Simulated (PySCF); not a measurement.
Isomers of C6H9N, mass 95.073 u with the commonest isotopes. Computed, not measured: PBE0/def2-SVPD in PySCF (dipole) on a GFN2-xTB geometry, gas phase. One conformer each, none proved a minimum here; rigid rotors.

**Question.** Order these by rotational constant B, largest first.
A. `[CH2:1]=[CH:2][CH2:3][C@H:4]([CH3:5])[C:6]#[N:7]` with C1–C2–C3–C4 120°, C2–C3–C4–C5 -65°
B. `[H]/[N:7]=[CH:6]/[CH2:5][C:3]([CH:2]=[CH2:1])=[CH2:4]` with C1–C2–C3–C4 175°, C2–C3–C5–C6 75°, C3–C5–C6–N7 -124°
C. `[CH2:1]=[CH:2][N:3]1[CH2:4][CH:5]=[CH:6][CH2:7]1` with C1–C2–N3–C4 -10°
D. `[CH3:1]/[N:2]=[CH:3]/[C:4]1=[CH:5][CH2:6][CH2:7]1` with N2–C3–C4–C5 179°
E. `Cc1cccn1C`
F. `[CH2:1]=[CH:2][C@H:3]1[CH2:4][CH2:5][CH:6]=[N:7]1` with C1–C2–C3–C4 118°

**Answer.** E (3213 MHz), B (2218 MHz), C (2046 MHz), F (1921 MHz), A (1417 MHz), D (1351 MHz).

**Question.** Order these by rotational constant A, smallest first.
A. `[CH2:1]=[CH:2][N:3]1[CH2:4][CH:5]=[CH:6][CH2:7]1` with C1–C2–N3–C4 -10°
B. `[CH2:1]=[CH:2][C@H:3]1[CH2:4][CH2:5][CH:6]=[N:7]1` with C1–C2–C3–C4 118°
C. `Cc1cccn1C`
D. `[CH3:1]/[N:2]=[CH:3]/[C:4]1=[CH:5][CH2:6][CH2:7]1` with N2–C3–C4–C5 179°
E. `[H]/[N:7]=[CH:6]/[CH2:5][C:3]([CH:2]=[CH2:1])=[CH2:4]` with C1–C2–C3–C4 175°, C2–C3–C5–C6 75°, C3–C5–C6–N7 -124°

**Answer.** E (3663 MHz), C (3968 MHz), B (6322 MHz), A (6782 MHz), D (9916 MHz).

**Question.** Order these by rotational constant C, largest first.
A. `[CH2:1]=[CH:2][CH2:3][C@H:4]([CH3:5])[C:6]#[N:7]` with C1–C2–C3–C4 120°, C2–C3–C4–C5 -65°
B. `[H]/[N:7]=[CH:6]/[CH2:5][C:3]([CH:2]=[CH2:1])=[CH2:4]` with C1–C2–C3–C4 175°, C2–C3–C5–C6 75°, C3–C5–C6–N7 -124°
C. `[CH2:1]=[CH:2][C@H:3]1[CH2:4][CH2:5][CH:6]=[N:7]1` with C1–C2–C3–C4 118°
D. `[CH3:1]/[N:2]=[CH:3]/[C:4]1=[CH:5][CH2:6][CH2:7]1` with N2–C3–C4–C5 179°
E. `Cc1cccn1C`
F. `[CH2:1]=[CH:2][N:3]1[CH2:4][CH:5]=[CH:6][CH2:7]1` with C1–C2–N3–C4 -10°

**Answer.** E (1816 MHz), C (1644 MHz), F (1609 MHz), B (1507 MHz), A (1251 MHz), D (1216 MHz).

```
           SMILES  point group  Ia (u·Å²)  Ib (u·Å²)  Ic (u·Å²)      κ  μa (D)  μb (D)  μc (D)
  C=C[C@H]1CCC=N1           C1      79.94     263.12     307.34  -0.88    1.16    1.86    0.36
[H]/N=C/CC(=C)C=C           C1     137.99     227.81     335.45  -0.34    0.57    1.06    1.17
        Cc1cccn1C           Cs     127.36     157.27     278.32   0.30    1.95    1.10    0.00
    C/N=C/C1=CCC1           Cs      50.97     374.03     415.52  -0.97    0.29    1.18    0.00
  C=CC[C@H](C)C#N           C1      80.67     356.65     403.84  -0.93    3.77    1.25    0.94
      C=CN1CC=CC1           C1      74.52     246.95     314.12  -0.83    1.81    0.34    0.12
```

Time and hardware: 6 timed runs behind this (TDDFT PBE0/def2-SVPD; inputs of 16 atoms) took 24 to 53 s of wall time each (median 34 s), on one thread of various Arm Neoverse and Intel Xeon processors (where recorded). Some hosts were shared with other jobs.
